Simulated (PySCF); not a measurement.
Molfile (atoms numbered from 1):
```
C3H13OPSi2
     RDKit          3D

 20 19  0  0  0  0  0  0  0  0999 V2000
   -3.3377   -0.3627   -0.2700 C   0  0  0  0  0  0  0  0  0  0  0  0
   -2.0738    0.4827   -0.3132 C   0  0  0  0  0  0  0  0  0  0  0  0
   -0.8258   -0.2709    0.1475 C   0  0  0  0  0  0  0  0  0  0  0  0
    0.7391    0.7617    0.1361 Si  0  0  2  0  0  4  0  0  0  0  0  0
    1.0683    1.5466   -1.9645 P   0  0  0  0  0  0  0  0  0  0  0  0
    2.0162   -0.1450    0.7025 O   0  0  0  0  0  0  0  0  0  0  0  0
    3.3548   -1.0103    0.2539 Si  0  0  0  0  0  4  0  0  0  0  0  0
   -3.5432   -0.7203    0.7517 H   0  0  0  0  0  0  0  0  0  0  0  0
   -3.2441   -1.2500   -0.9166 H   0  0  0  0  0  0  0  0  0  0  0  0
   -4.2170    0.2065   -0.6089 H   0  0  0  0  0  0  0  0  0  0  0  0
   -2.2129    1.3821    0.3123 H   0  0  0  0  0  0  0  0  0  0  0  0
   -1.9190    0.8608   -1.3389 H   0  0  0  0  0  0  0  0  0  0  0  0
   -0.6562   -1.1612   -0.4851 H   0  0  0  0  0  0  0  0  0  0  0  0
   -0.9616   -0.6546    1.1749 H   0  0  0  0  0  0  0  0  0  0  0  0
    0.5980    1.9489    1.0313 H   0  0  0  0  0  0  0  0  0  0  0  0
    2.4120    1.9607   -1.7119 H   0  0  0  0  0  0  0  0  0  0  0  0
    1.4539    0.2676   -2.4764 H   0  0  0  0  0  0  0  0  0  0  0  0
    2.9563   -2.2695   -0.4468 H   0  0  0  0  0  0  0  0  0  0  0  0
    4.1254   -1.3536    1.4816 H   0  0  0  0  0  0  0  0  0  0  0  0
    4.2170   -0.2059   -0.6652 H   0  0  0  0  0  0  0  0  0  0  0  0
  1  2  1  0
  2  3  1  0
  3  4  1  0
  4  5  1  0
  4  6  1  0
  6  7  1  0
  1  8  1  0
  1  9  1  0
  1 10  1  0
  2 11  1  0
  2 12  1  0
  3 13  1  0
  3 14  1  0
  4 15  1  1
  5 16  1  0
  5 17  1  0
  7 18  1  0
  7 19  1  0
  7 20  1  0
M  END
```

Geometry: PBE0-D3(BJ)/def2-SVP; GIAO shifts from PySCF 2.14.0 with density-fitted response routines, gas phase, non-relativistic, averaged over equivalent atoms.

At HF/pcSseg-1 (205 basis functions, 41 s wall time on 1 thread of an AMD EPYC, shared host):
```
      atoms  δ (ppm)
         C1     19.3
         C3     16.5
         C2     15.8
        Si4      4.8
        Si7    -46.4
         P5   -246.5
         O6     13.4
        H15     4.69
H18/H19/H20     4.43
    H16/H17     1.59
  H8/H9/H10     1.08
        H11     0.90
        H12     0.88
        H14     0.71
        H13     0.33
```

Scale: ¹³C (190.85 ppm), ²⁹Si (393.43 ppm), ¹H (31.69 ppm) against TMS; ³¹P (356.22 ppm) vs H3PO4; ¹⁷O (333.31 ppm) against H2O (reference shieldings calculated alike).

Q: What do these become at PBE0/pcSseg-1?

A: 
```tsv
atoms	δ at PBE0/pcSseg-1	change
C1	19.6	+0.3
C3	21.2	+4.7
C2	18.4	+2.6
Si4	13.3	+8.5
Si7	-41.5	+4.9
P5	-268.9	-22.4
O6	35.8	+22.4
H15	5.32	+0.63
H18/H19/H20	4.94	+0.51
H16/H17	1.75	+0.16
H8/H9/H10	1.04	-0.04
H11	1.07	+0.17
H12	1.05	+0.17
H14	0.96	+0.25
H13	0.63	+0.30
```

Scale: ¹³C (σ = 184.41 ppm) and ²⁹Si (σ = 351.99 ppm) and ¹H (σ = 31.27 ppm) vs TMS; ³¹P (σ = 310.13 ppm) vs H3PO4; ¹⁷O (σ = 334.56 ppm) against H2O (reference shieldings calculated alike).

The largest change is at P5 (phosphorus bonded to Si, 2 H). Cost: 205 basis functions, 84 s wall time on 1 thread of an AMD EPYC, shared host. The order of the carbon signals changes between the two levels.

Experimental scales use liquid or dissolved standards, which lie at an offset from isolated H2O (liquid H2O: subtract about 36 ppm) and H3PO4.
